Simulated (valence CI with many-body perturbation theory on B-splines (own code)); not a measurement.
Fm69+: fill in the table

Level of theory: relativistic CI+MBPT: three valence electrons over a frozen Dirac-Fock core [Ar] 3d10, radial functions for each j: 11 s, 11 p, 9 d, 7 f, 5 g, 2 h, 1 i, with the one-electron correlation potential Σ1, the two-electron term Σ2, the three-electron term Σ3, Breit, model QED; selected CI, second order for the rest (own B-spline code, finite nucleus).

No measured spectrum was set against this ion. As an estimate, large intervals hold to a few tenths of a per cent, small ones and those within an open d or f shell to about a per cent.

```csv
Level,E (eV)
(4s^2 4p1/2) J=1/2,0.00
(4s 4p1/2^2) J=1/2,173.07
(4s^2 4p3/2) J=3/2,500.78
(4s 4p1/2 4p3/2) J=3/2 [a],651.48
(4s 4p1/2 4p3/2) J=5/2,?
(4s 4p1/2 4p3/2) J=3/2 [b],?
(4s 4p1/2 4p3/2) J=1/2,?
(4s^2 4d3/2) J=3/2,?
(4p1/2^2 4p3/2) J=3/2,?
(4s^2 4d5/2) J=5/2,856.41
(4s 4p1/2 4d3/2) J=3/2 [a],898.07
(4s 4p1/2 4d3/2) J=5/2,911.23
(4s 4p1/2 4d3/2) J=1/2,931.20
(4s 4p1/2 4d3/2) J=3/2 [b],935.23
(4s 4p1/2 4d5/2) J=5/2 [a],1008.95
(4s 4p1/2 4d5/2) J=7/2,?
(4s 4p1/2 4d5/2) J=5/2 [b],1028.57
(4s 4p1/2 4d5/2) J=3/2,1030.94
(4p1/2^2 4d3/2) J=3/2,1096.23
(4s^2 4f5/2) J=5/2,1119.08
```

Levels are named by their leading jj configuration (3d3/2^4 stands for four electrons in 3d with j = 3/2), which in mixed levels can hold well under half, so a name can repeat and another be missing. Letters in brackets count levels of one name in rising energy.

The levels stand in rising order. What does the calculation give for the missing energies?

(4s 4p1/2 4p3/2) J=5/2 665.18; (4s 4p1/2 4p3/2) J=3/2 [b] 682.66; (4s 4p1/2 4p3/2) J=1/2 685.40; (4s^2 4d3/2) J=3/2 760.61; (4p1/2^2 4p3/2) J=3/2 854.63; (4s 4p1/2 4d5/2) J=7/2 1019.60.

Run time: the calculation behind this took 2 min of wall time on one thread of Arm Neoverse V1. The host was shared with other jobs, which can slow a run.
